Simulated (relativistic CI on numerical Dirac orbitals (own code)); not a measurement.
## Electric-dipole transitions in Ra17+

Method of calculation: Dirac-Coulomb-Breit CI, separate exchange-only KLI orbitals for each configuration, model QED (radiative potential, 1s self-energy scaled to tabulated hydrogen-like ionisation energies), unscaled Slater integrals (own radial code, finite nucleus).

CI space (outside the closed core [Kr] 4d10 4f14): 5s²5p⁶5d³, 5s²5p⁶5d²5f, 5s²5p⁵5d⁴, 5s²5p⁶5d²6s, 5s²5p⁶5d²5g, 5s5p⁶5d⁴, 5s²5p⁶5d²6p, 5s²5p⁶5d5f6s, 5s²5p⁶5d6s6p, 5s²5p⁶5d²6d, 5s²5p⁶5d5f², 5s²5p⁶5f³, 5s²5p⁶5f²6s, 5s²5p⁶5f²5g, 5s²5p⁶5f²6p, 5s²5p⁶5d6s², 5s²5p⁶5f6s², 5s²5p⁶5g6s², 5s²5p⁶6s²6p, 5s²5p⁶5d5f6p, 5s²5p⁶5f6s6p, 5s²5p⁶5f5g6p, 5s²5p⁶5f6p², 5s²5p⁶5d5g², 5s²5p⁶5f5g², 5s²5p⁶5g²6s, 5s²5p⁶5g³, 5s²5p⁶5g²6p, 5p⁶5d⁵, 5p⁵5d⁶. Double excitations out of closed p, d and f shells are left out; levels of such configurations are missing from the list, as are those of other unlisted configurations, and high levels can miss mixing partners. These lack a partner that the ground configuration has and come out too high: 5s²5p⁶5d²6d.

| λ vac (nm) | Lower | Upper | A (s⁻¹) | E lower (cm⁻¹) | E upper (cm⁻¹) |
| --- | --- | --- | --- | --- | --- |
| 10.059 | 5s²5p⁶5d³ ⁴F3/2 [1] | 5s²5p⁵5d⁴ ²F°5/2 [198] | 1.68e+11 | 0 | 994173 |
| 10.078 | 5s²5p⁶5d³ ⁴F3/2 [1] | 5s²5p⁶5d²5f ⁴F°3/2 [197] | 9.10e+11 | 0 | 992273 |
| 10.105 | 5s²5p⁶5d³ ⁴F3/2 [1] | 5s²5p⁶5d²6p ⁴D°3/2 [195] | 4.45e+11 | 0 | 989647 |
| 10.155 | 5s²5p⁶5d³ ⁴F3/2 [1] | 5s²5p⁶5d²5f ²D°3/2 [188] | 1.14e+11 | 0 | 984696 |
| 10.260 | 5s²5p⁶5d³ ⁴F3/2 [1] | 5s²5p⁶5d²5f ⁴F°5/2 [182] | 8.47e+10 | 0 | 974645 |
| 10.669 | 5s²5p⁶5d³ ⁴F5/2 [2] | 5s²5p⁶5d²6p ²D°3/2 [186] | 1.05e+11 | 44763 | 982092 |
| 10.745 | 5s²5p⁶5d³ ⁴F5/2 [2] | 5s²5p⁶5d²5f ⁴F°7/2 [183] | 2.41e+11 | 44763 | 975451 |
| 10.754 | 5s²5p⁶5d³ ⁴F5/2 [2] | 5s²5p⁶5d²5f ⁴F°5/2 [182] | 1.75e+11 | 44763 | 974645 |
| 10.802 | 5s²5p⁶5d³ ²G9/2 [6] | 5s²5p⁶5d²6p ²H°9/2 [196] | 3.24e+11 | 64015 | 989743 |
| 10.823 | 5s²5p⁶5d³ ⁴F7/2 [4] | 5s²5p⁶5d²6p ²F°5/2 [187] | 1.22e+11 | 60683 | 984655 |
| 10.859 | 5s²5p⁶5d³ ⁴F5/2 [2] | 5s²5p⁶5d²5f ⁴D°3/2 [176] | 1.42e+11 | 44763 | 965630 |
| 10.878 | 5s²5p⁶5d³ ⁴P3/2 [3] | 5s²5p⁶5d²5f ⁴F°5/2 [182] | 2.45e+11 | 55354 | 974645 |
| 10.932 | 5s²5p⁶5d³ ⁴F7/2 [4] | 5s²5p⁶5d²5f ⁴F°7/2 [183] | 1.92e+11 | 60683 | 975451 |
| 10.972 | 5s²5p⁶5d³ ²G9/2 [6] | 5s²5p⁶5d²5f ⁴F°7/2 [183] | 1.57e+11 | 64015 | 975451 |
| 11.016 | 5s²5p⁶5d³ ⁴F7/2 [4] | 5s²5p⁶5d²5f ⁴F°9/2 [178] | 1.09e+11 | 60683 | 968415 |
| 11.057 | 5s²5p⁶5d³ ²G9/2 [6] | 5s²5p⁶5d²5f ⁴F°9/2 [178] | 1.79e+11 | 64015 | 968415 |
| 11.067 | 5s²5p⁶5d³ ⁴P3/2 [3] | 5s²5p⁵5d⁴ ⁴P°1/2 [171] | 3.13e+11 | 55354 | 958981 |
| 11.079 | 5s²5p⁶5d³ ⁴P1/2 [5] | 5s²5p⁶5d²5f ⁴D°3/2 [176] | 1.46e+11 | 62983 | 965630 |
| 11.220 | 5s²5p⁶5d³ ⁴F7/2 [8] | 5s²5p⁶5d²5f ²G°7/2 [199] | 1.72e+11 | 105883 | 997183 |
| 11.375 | 5s²5p⁶5d³ ⁴F7/2 [8] | 5s²5p⁶5d²5f ²H°9/2 [189] | 7.00e+10 | 105883 | 984995 |
| 11.417 | 5s²5p⁶5d³ ⁴P3/2 [10] | 5s²5p⁵5d⁴ ²F°5/2 [198] | 1.38e+11 | 118302 | 994173 |
| 11.417 | 5s²5p⁶5d³ ⁴F5/2 [2] | 5s²5p⁵5d⁴ ²F°5/2 [143] | 6.78e+10 | 44763 | 920622 |
| 11.425 | 5s²5p⁶5d³ ⁴F9/2 [9] | 5s²5p⁶5d²5f ²H°11/2 [193] | 1.68e+11 | 112651 | 987946 |
| 11.549 | 5s²5p⁶5d³ ⁴F7/2 [8] | 5s²5p⁶5d²5f ⁴D°5/2 [180] | 2.07e+11 | 105883 | 971789 |
| 11.626 | 5s²5p⁶5d³ ⁴F9/2 [9] | 5s²5p⁶5d²5f ⁴D°7/2 [181] | 1.63e+11 | 112651 | 972828 |
| 11.629 | 5s²5p⁶5d³ ⁴F7/2 [4] | 5s²5p⁵5d⁴ ²F°5/2 [143] | 1.26e+11 | 60683 | 920622 |
| 11.656 | 5s²5p⁶5d³ ²H11/2 [13] | 5s²5p⁶5d²5f ²H°11/2 [193] | 2.44e+11 | 130054 | 987946 |
| 11.697 | 5s²5p⁶5d³ ²H11/2 [13] | 5s²5p⁶5d²5f ²H°9/2 [189] | 1.09e+11 | 130054 | 984995 |
| 11.704 | 5s²5p⁶5d³ ⁴F9/2 [9] | 5s²5p⁶5d²5f ²G°7/2 [177] | 1.04e+11 | 112651 | 967031 |
| 11.893 | 5s²5p⁶5d³ ²G9/2 [6] | 5s²5p⁵5d⁴ ²F°7/2 [129] | 8.56e+10 | 64015 | 904858 |

Terms are leading LS components. Brackets give the number of a level in order of energy, since labels repeat. The list gives strong lines, with weight on those to low levels, without lines whose two gauges differ by over a factor of 2.5, among the lowest 200 of 2110 levels, so that lines to higher ones, which can be the strongest, are missing. Levels whose partners in the same complex of configurations lie outside the list can be far off, and so can their lines. Rates are taken at the computed energies, electric ones in the length gauge.

At this charge energies of transitions that change n are usually good to better than 1 %, and those within a shell (Δn = 0) to a few per cent. Terms inside the open d or f shell come out 10 to 20 % too wide with unscaled integrals.

LS names give the leading component of a level, which can be under half, so a name can repeat, a term be missing and a line seem to break the LS rules.

Time and hardware: the calculation behind this needed 4.9 s of wall time on one thread of Arm Neoverse N1. The host was shared, so the time is rough.
